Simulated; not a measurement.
Reactions of BH$_{5}$O$_{2}$Sn, SMILES `OB[O][SnH3]`.

Program: an electronic-structure code. Geometries: PBE0-D4/def2-TZVP. ΔE: electronic, gas phase. CBS: MP2 limit from def2 TZ/QZ plus the TZ coupled-cluster correction, frozen cores. This one scheme is used for every species, atoms too. DFT in def2-TZVPP. B3LYP here is the variant with VWN-RPA as its local correlation; programs differ in this. No spin–orbit coupling; open shells (•) take unrestricted orbitals. Spin–orbit coupling would lower the free atoms: a little for B, O; strongly for Sn. Elements past krypton have def2 core potentials. For Ge, Sn outer-core shells are correlated without core-valence functions, so the limit isn't a true one: a few kJ/mol of doubt a bond, and 10 to 20 or more in all where bonds break to atoms. Scalar relativity is left out up to krypton. Each species was taken in one conformer, which may not be the lowest.

| reaction | B3LYP-D4 (kJ/mol) | ωB97M-V (kJ/mol) | r2SCAN-D4 (kJ/mol) | MP2/CBS(def2) (kJ/mol) |
| --- | --- | --- | --- | --- |
| `OB[O][SnH3]` + `NCS` → `OBNCS` + `[OH][SnH3]` | 28 | 31 | 29 | 30 |
| `OB[O][SnH3]` + `FCS[SiH3]` → `[SiH3][S][SnH3]` + `OBOCF` | -32 | -33 | -32 | -30 |
| `OB[O][SnH3]` + NH₃ → `NBO` + `[OH][SnH3]` | 37 | 37 | 37 | 39 |
| `OB[O][SnH3]` + `OC(F)(F)F` → `FC(F)(F)[O][SnH3]` + `OBO` | -14 | -14 | -13 | -11 |
| `OB[O][SnH3]` + silanol → `[SiH3][O][SnH3]` + `OBO` | -6 | -5 | -4 | -5 |
| `OB[O][SnH3]` + `N#[C][GeH3]` → `[GeH3][SnH3]` + `N#COBO` | 93 | 102 | 90 | 116 |
| `OB[O][SnH3]` → `[BH2][SnH]([OH])[OH]` | 285 | 289 | 289 | 269 |
| `OB[O][SnH3]` + `C#CN` → `C#C[NH][SnH3]` + `OBO` | 23 | 25 | 25 | 21 |
| `OB[O][SnH3]` → B• + 5 H• + 2 O• + Sn• | 3089 | 3108 | 3107 | 3156 |
| `OB[O][SnH3]` + `CCN` → `CC[NH][SnH3]` + `OBO` | 42 | 42 | 43 | 37 |

Question: Give the CCSD(T)/CBS values in the same order. (An estimate is asked.)

Answer: the program gave: 33, -30, 40, -11, -5, 112, 272, 24, 3117, 40 kJ/mol.

Largest T1 diagnostic: 0.015, for `N#COBO`.

Wall-clock times of runs on species here (4 to 13 atoms): PBE0-D4/def2-TZVPP single point (22 runs), 0.46 to 4.9 s each; B3LYP-D4/def2-TZVPP single point (22 runs), 0.75 to 7.5 s each; B97M-V/def2-TZVPP single point (18 runs), 1.2 to 15 s each; wB97M-V/def2-TZVPP single point (22 runs), 1.9 to 19 s each; CCSD(T)/def2-TZVPP single point (22 runs), 1.6 s to 6.6 min each; PBE0-D4/def2-TZVP vibrational analysis (18 runs), 7.5 s to 3.5 min each. They ran on 2 to 4 threads of various AMD EPYC and Arm Neoverse processors (where recorded). Some hosts were shared, and the program was a development build.
